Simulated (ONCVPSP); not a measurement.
thorium (Th) ONCV: all-electron and pseudo phase curves

ONCVPSP 4.0.1 input, shortened (lines: element, Z, core and valence counts, functional; n l f; lmax; l rc ep ncon nbas qcut; lloc lpopt rc5 dvloc0; l nproj debl; icmod fcfact rcfact), LDA (Perdew-Wang 92), scalar-relativistic:

```
  Th 90.00   13    4  -001012      upf
    1    0    2.00
    2    0    2.00
    2    1    6.00
    3    0    2.00
    3    1    6.00
    3    2   10.00
    4    0    2.00
    4    1    6.00
    4    2   10.00
    4    3   14.00
    5    0    2.00
    5    1    6.00
    5    2   10.00
    6    0    2.00
    6    1    6.00
    6    2    2.00
    7    0    2.00
    3
    0    2.30    0.00    4    7    4.30
    1    2.15    0.00    4    8    4.20
    2    4.00    0.00    3    8    4.50
    3    3.80    0.03    3    6    3.30
    4    5    1.90    2.00
    0    2    2.80
    1    1    1.10
    2    1    2.30
    3    3    1.00
    2    0.70    0.85
```

In the f channel the program set the typed energies aside and used -0.147, 0.853, 1.853 Ha.

The phase is arctan(r·R′/R) of the radial function R(r), unwrapped; energies in Ha, scanned from -3 to 5 Ha. A pole is an energy at which the radial function vanishes at the test radius. The pseudo phase is shifted by a multiple of π to meet the all-electron one at the reference energy, and phase errors are pseudo minus all-electron; the curves can meet again beyond the range given. Levels narrower than the energy grid can be missing from the lists of poles.

```json
{"channel": "s", "radius (bohr)": "2.34", "reference energy (Ha)": "-0.17", "poles, all-electron": "-1.39, 3.86", "poles, pseudo": "-1.39, 3.24, 4.56", "unbroken range about the reference energy with phases within 0.05 rad": "below 3.3", "phase error 1 Ha above the reference energy (rad)": "-0.004"}
{"channel": "p", "radius (bohr)": "2.18", "reference energy (Ha)": "-0.86", "poles, all-electron": "0.15", "poles, pseudo": "0.09, 3.15", "unbroken range about the reference energy with phases within 0.05 rad": "below 0.8", "phase error 1 Ha above the reference energy (rad)": "-0.013"}
{"channel": "d", "radius (bohr)": "4.06", "reference energy (Ha)": "-0.12", "poles, all-electron": "0.03, 1.49, 3.81", "poles, pseudo": "0.02, 1.33, 2.92", "unbroken range about the reference energy with phases within 0.05 rad": "below 0.4", "phase error 1 Ha above the reference energy (rad)": "-0.043"}
{"channel": "f", "radius (bohr)": "3.85", "reference energy (Ha)": "-0.15", "poles, all-electron": "-0.13, 1.10, 3.04", "poles, pseudo": "-0.13, 1.10, 3.06", "unbroken range about the reference energy with phases within 0.05 rad": "below 3.8", "phase error 1 Ha above the reference energy (rad)": "-0.000"}
```

Note: no bound ghost flagged; GHOST(+) flagged for s at 91.5 eV.

Phases in the s channel:

```tsv
E (Ha)	all-electron	pseudo
-2.98	1.237	1.237
-2.76	1.183	1.183
-2.54	1.092	1.092
-2.32	0.897	0.897
-2.10	0.284	0.284
-1.88	-0.925	-0.925
-1.66	-1.381	-1.381
-1.44	-1.546	-1.546
-1.22	-1.637	-1.637
-1.00	-1.701	-1.701
-0.78	-1.757	-1.757
-0.56	-1.814	-1.814
-0.34	-1.879	-1.879
-0.12	-1.963	-1.963
0.10	-2.084	-2.084
0.32	-2.280	-2.280
0.54	-2.629	-2.630
0.76	-3.195	-3.198
0.98	-3.753	-3.757
1.20	-4.091	-4.095
1.42	-4.279	-4.284
1.64	-4.393	-4.398
1.86	-4.468	-4.474
2.08	-4.522	-4.528
2.30	-4.563	-4.571
2.52	-4.595	-4.605
2.74	-4.621	-4.635
2.96	-4.643	-4.665
3.18	-4.662	-4.699
3.40	-4.680	-4.764
3.62	-4.696	-6.461
3.84	-4.711	-7.744
4.06	-4.725	-7.802
4.28	-4.740	-7.830
4.50	-4.754	-7.849
4.72	-4.769	-7.866
4.94	-4.785	-7.881
```

The ONCVPSP run behind this took 4.2 s (wall time) on one thread (processor not recorded).
